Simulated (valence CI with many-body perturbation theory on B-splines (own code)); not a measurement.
## E1 transitions of Og87+

Calculated by valence CI with perturbative core correlation (CI+MBPT): three valence electrons over a frozen Dirac-Fock core [Ar] 3d10, a basis of 11 s, 11 p, 9 d, 7 f, 5 g, 2 h, 1 i functions for each j, with the one-electron correlation potential Σ1 (screened to all orders), the two-electron term Σ2, the three-electron term Σ3, Breit, model QED; selected single and double excitations, second order for the rest (own B-spline code, finite nucleus).

The last digits are not significant, and no measured levels were compared; by estimate large intervals hold to a few tenths of a per cent, small ones and those within an open d or f shell to about a per cent. The list stops below the first excitations out of the core. The start configuration was taken from a lighter ion of the sequence.

Lines 201 to 250 of 267 in falling wavelength, among levels below 3493.0 eV, chosen from the strongest by gf and those to the six lowest levels. Wavelengths and rates use the calculated energies. Electric multipoles are in the length gauge, E1 and E2 with the static RPA response of the core. Weak lines are less certain than strong ones. Lines between different terms over intervals too small for the method are left out, as are lines whose strength nearly cancels. The highest levels of a list are the least certain.

Levels are named by their leading jj configuration (3d3/2^4 stands for four electrons in 3d with j = 3/2), which in mixed levels can hold well under half, so a name can repeat and another be missing. Letters in brackets count levels of one name in rising energy.

```
λ vac (nm)                          Upper                       Lower   A (s⁻¹)  S (a.u.)
    0.7638     (4s 4p3/2 4d3/2) J=3/2 [a]      (4s 4p1/2 4p3/2) J=1/2  1.17e+12  1.03e-03
    0.7633  (4p1/2 4p3/2 4d3/2) J=3/2 [a]       (4p1/2^2 4p3/2) J=3/2  4.63e+12  4.06e-03
    0.7623     (4s 4p3/2 4d3/2) J=3/2 [a]  (4s 4p1/2 4p3/2) J=3/2 [b]  1.37e+11  1.20e-04
    0.7620     (4s 4p3/2 4d3/2) J=1/2 [a]  (4s 4p1/2 4p3/2) J=3/2 [b]  3.17e+12  1.38e-03
    0.7617     (4s 4p3/2 4d3/2) J=5/2 [a]  (4s 4p1/2 4p3/2) J=3/2 [b]  2.17e+12  2.84e-03
    0.7529     (4s 4p3/2 4d3/2) J=3/2 [a]      (4s 4p1/2 4p3/2) J=5/2  9.77e+12  8.23e-03
    0.7523     (4s 4p3/2 4d3/2) J=5/2 [a]      (4s 4p1/2 4p3/2) J=5/2  4.32e+13  5.45e-02
    0.7492     (4s 4p3/2 4d3/2) J=3/2 [b]      (4s 4p1/2 4p3/2) J=1/2  3.59e+13  2.98e-02
    0.7487         (4s 4p3/2 4d3/2) J=7/2      (4s 4p1/2 4p3/2) J=5/2  5.58e+13  9.25e-02
    0.7481  (4p1/2 4p3/2 4d3/2) J=3/2 [b]       (4p1/2^2 4p3/2) J=3/2  8.42e+13  6.96e-02
    0.7478     (4s 4p3/2 4d3/2) J=3/2 [b]  (4s 4p1/2 4p3/2) J=3/2 [b]  3.92e+13  3.24e-02
    0.7474  (4p1/2 4p3/2 4d3/2) J=5/2 [b]       (4p1/2^2 4p3/2) J=3/2  5.28e+13  6.52e-02
    0.7467         (4s 4p1/2 4d3/2) J=1/2          (4s 4p1/2^2) J=1/2  7.60e+13  3.12e-02
    0.7466  (4p1/2 4p3/2 4d3/2) J=1/2 [b]       (4p1/2^2 4p3/2) J=3/2  6.55e+13  2.69e-02
    0.7453     (4s 4p3/2 4d3/2) J=5/2 [b]  (4s 4p1/2 4p3/2) J=3/2 [b]  4.65e+13  5.70e-02
    0.7452             (4s^2 4d3/2) J=3/2          (4s^2 4p1/2) J=1/2  8.09e+13  6.61e-02
    0.7450     (4s 4p3/2 4d3/2) J=3/2 [a]  (4s 4p1/2 4p3/2) J=3/2 [a]  4.92e+13  4.01e-02
    0.7450     (4s 4p3/2 4d3/2) J=1/2 [b]      (4s 4p1/2 4p3/2) J=1/2  6.25e+13  2.55e-02
    0.7447     (4s 4p3/2 4d3/2) J=1/2 [a]  (4s 4p1/2 4p3/2) J=3/2 [a]  5.19e+13  2.12e-02
    0.7444     (4s 4p3/2 4d3/2) J=5/2 [a]  (4s 4p1/2 4p3/2) J=3/2 [a]  2.61e+13  3.19e-02
    0.7444     (4s 4p1/2 4d3/2) J=3/2 [b]          (4s 4p1/2^2) J=1/2  9.36e+13  7.62e-02
    0.7436     (4s 4p3/2 4d3/2) J=1/2 [b]  (4s 4p1/2 4p3/2) J=3/2 [b]  4.96e+12  2.01e-03
    0.7387     (4s 4p3/2 4d3/2) J=3/2 [b]      (4s 4p1/2 4p3/2) J=5/2  2.55e+11  2.03e-04
    0.7363     (4s 4p3/2 4d3/2) J=5/2 [b]      (4s 4p1/2 4p3/2) J=5/2  2.50e+12  2.95e-03
    0.7311     (4s 4p3/2 4d3/2) J=3/2 [b]  (4s 4p1/2 4p3/2) J=3/2 [a]  7.09e+11  5.47e-04
    0.7287     (4s 4p3/2 4d3/2) J=5/2 [b]  (4s 4p1/2 4p3/2) J=3/2 [a]  7.51e+10  8.60e-05
    0.7271     (4s 4p3/2 4d3/2) J=1/2 [b]  (4s 4p1/2 4p3/2) J=3/2 [a]  2.45e+09  9.29e-07
    0.6701     (4s 4p3/2 4d5/2) J=5/2 [a]  (4s 4p1/2 4p3/2) J=3/2 [b]  1.29e+11  1.15e-04
    0.6658     (4s 4p3/2 4d5/2) J=3/2 [a]  (4s 4p1/2 4p3/2) J=3/2 [b]  1.97e+11  1.15e-04
    0.6628     (4s 4p3/2 4d5/2) J=5/2 [a]      (4s 4p1/2 4p3/2) J=5/2  3.05e+11  2.63e-04
    0.6597     (4s 4p3/2 4d5/2) J=7/2 [a]      (4s 4p1/2 4p3/2) J=5/2  6.07e+11  6.88e-04
    0.6586         (4s 4p3/2 4d5/2) J=1/2  (4s 4p1/2 4p3/2) J=3/2 [b]  5.52e+11  1.56e-04
    0.6586     (4s 4p3/2 4d5/2) J=3/2 [a]      (4s 4p1/2 4p3/2) J=5/2  7.03e+09  3.96e-06
    0.6579         (4s 4p1/2 4d5/2) J=3/2          (4s 4p1/2^2) J=1/2  1.17e+12  6.58e-04
    0.6567     (4s 4p3/2 4d5/2) J=5/2 [a]  (4s 4p1/2 4p3/2) J=3/2 [a]  4.09e+08  3.43e-07
    0.6563     (4s 4p3/2 4d5/2) J=3/2 [b]  (4s 4p1/2 4p3/2) J=3/2 [b]  4.36e+08  2.43e-07
    0.6548     (4s 4p3/2 4d5/2) J=7/2 [b]      (4s 4p1/2 4p3/2) J=5/2  1.50e+11  1.66e-04
    0.6544     (4s 4p3/2 4d5/2) J=5/2 [b]  (4s 4p1/2 4p3/2) J=3/2 [b]  2.67e+11  2.21e-04
    0.6525     (4s 4p3/2 4d5/2) J=3/2 [a]  (4s 4p1/2 4p3/2) J=3/2 [a]  1.66e+11  9.09e-05
    0.6493     (4s 4p3/2 4d5/2) J=3/2 [b]      (4s 4p1/2 4p3/2) J=5/2  2.11e+11  1.14e-04
    0.6474     (4s 4p3/2 4d5/2) J=5/2 [b]      (4s 4p1/2 4p3/2) J=5/2  1.38e+11  1.11e-04
    0.6456         (4s 4p3/2 4d5/2) J=1/2  (4s 4p1/2 4p3/2) J=3/2 [a]  3.24e+09  8.60e-07
    0.6434     (4s 4p3/2 4d5/2) J=3/2 [b]  (4s 4p1/2 4p3/2) J=3/2 [a]  2.10e+10  1.10e-05
    0.6416     (4s 4p3/2 4d5/2) J=5/2 [b]  (4s 4p1/2 4p3/2) J=3/2 [a]  1.01e+11  7.90e-05
    0.5980  (4p1/2 4p3/2 4d3/2) J=5/2 [a]          (4s^2 4p3/2) J=3/2  1.43e+09  9.06e-07
    0.5967  (4p1/2 4p3/2 4d3/2) J=3/2 [a]          (4s^2 4p3/2) J=3/2  1.97e+09  8.27e-07
    0.5964  (4p1/2 4p3/2 4d3/2) J=1/2 [a]          (4s^2 4p3/2) J=3/2  6.64e+07  1.39e-08
    0.5918          (4p1/2^2 4d3/2) J=3/2          (4s^2 4p1/2) J=1/2  4.35e+10  1.78e-05
    0.5874  (4p1/2 4p3/2 4d3/2) J=3/2 [b]          (4s^2 4p3/2) J=3/2  5.08e+10  2.03e-05
    0.5869  (4p1/2 4p3/2 4d3/2) J=5/2 [b]          (4s^2 4p3/2) J=3/2  6.38e+10  3.82e-05
```

Timing: the run behind this needed 1.8 min on one thread of Arm Neoverse V2. The host was shared, so the time is rough.
